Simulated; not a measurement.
Ideal-gas functions of CHBCl₂O (`ClC1(Cl)BO1`) at 500 K and 1 bar, from a frequency run at PBE0-D4/def2-TZVP.

Molar mass 110.74 g/mol, point group Cs (symmetry number 1), electronic degeneracy 1, moments of inertia 119.97, 163.017, 254.961 u Å². Harmonic wavenumbers (cm⁻¹, unscaled): 270, 275, 358, 413, 524, 757, 775, 860, 898, 1187, 1433, 2785.

Use S(trans) = R[1.5 ln M + 2.5 ln T − 1.1517]; rotational temperatures θ = 24.2544 K / I; S(rot) = R[ln(√π/σ · √(T³/θAθBθC)) + 1.5]; for each mode x = 1.438777 ν̃/T, S = R[x/(eˣ − 1) − ln(1 − e⁻ˣ)] and H = RT x/(eˣ − 1); 1 cm⁻¹ = 0.0119627 kJ/mol; R = 8.31446 J/(mol·K).

Q: By hand: the entropy, in J/(mol·K).

A: Translation 178.3. Rotation: θ = 0.2022, 0.1488, 0.0951 K, giving 119.1. Vibration, mode by mode: 10.62, 10.47, 8.43, 7.35, 5.65, 3.31, 3.18, 2.62, 2.41, 1.24, 0.70, 0.02, in all 56.0. Electronic 0.0. Sum 353.4 J/(mol·K).

Q: By hand: H − E and G − E in kJ/mol, counted from the electronic energy.

A: Zero-point energy ½ × 10535 × 0.0119627 = 63.0; thermal vibration 16.7; translation, rotation and pV give 4 RT = 16.6. H − E = 96.3 kJ/mol, and G − E = 96.3 − 500 × 353.4/1000 = -80.4 kJ/mol.

Vibration gives 16 % of the entropy.

Wall times of runs on this molecule (6 atoms): PBE0-D4/def2-TZVP relaxation, 27 s; PBE0-D4/def2-TZVP vibrational analysis, 87 s. They ran on 2 threads of AMD EPYC 7B13. The hosts were shared, and the program was a development build.
